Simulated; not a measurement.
Reactions of C6H12O2, SMILES `CCCC(=O)OCC`.

Calculated with an electronic-structure code (gas phase, PBE0-D4/def2-TZVP geometries, no zero-point term in ΔE). CCSD(T)/CBS adds triple-zeta CCSD(T) − MP2 to the extrapolated MP2 energy (def2 sets, frozen cores). This one scheme is used for every species. Triplets are unrestricted, without spin–orbit coupling. For V outer-core shells are correlated without core-valence functions, which leaves a few kJ/mol of doubt a bond. Scalar relativity is left out up to krypton. One conformer a species, not always the lowest.

Order these by ΔE at CCSD(T)/CBS, lowest first. (Estimate.)
A. `CCCC(=O)OCC` → `CCOC(=O)CC` + `[CH2]` (triplet)
B. `CCCC(=O)OCC` + CH₄ → `CCOC(=O)CC` + ethane
C. `CCCC(=O)OCC` + `[NH]=[V]([F])([F])[F]` → `C[N]=[V]([F])([F])[F]` + `CCOC(=O)CC`
D. `CCCC(=O)OCC` + H₂ → `CCCC(=O)OC` + CH₄
E. `CCCC(=O)OCC` + H₂ → `CCCC=O` + ethanol
F. `CCCC(=O)OCC` + H₂ → `CCOC=O` + propane
G. `CCCC(=O)OCC` + `CCCl` → `CCOC(=O)CCCCl` + ethane
H. `CCCC(=O)OCC` → `CC(C)OCC1CO1`

D (-13.2 kcal/mol), F (-6.7 kcal/mol), C (-3.0 kcal/mol), G (-0.7 kcal/mol), B (+2.3 kcal/mol), E (+6.3 kcal/mol), H (+48.1 kcal/mol), A (+104.3 kcal/mol).

Largest T1 diagnostic: 0.029, for `[NH]=[V]([F])([F])[F]`, so its coupled-cluster energy is less sure.

Wall-clock times of runs on species here: PBE0-D4/def2-TZVP vibrational analysis (10 runs), 0.15 s to 2.5 min each. They ran on 2 to 8 threads of various AMD EPYC and Arm Neoverse processors (where recorded). Some shared hosts; development build.
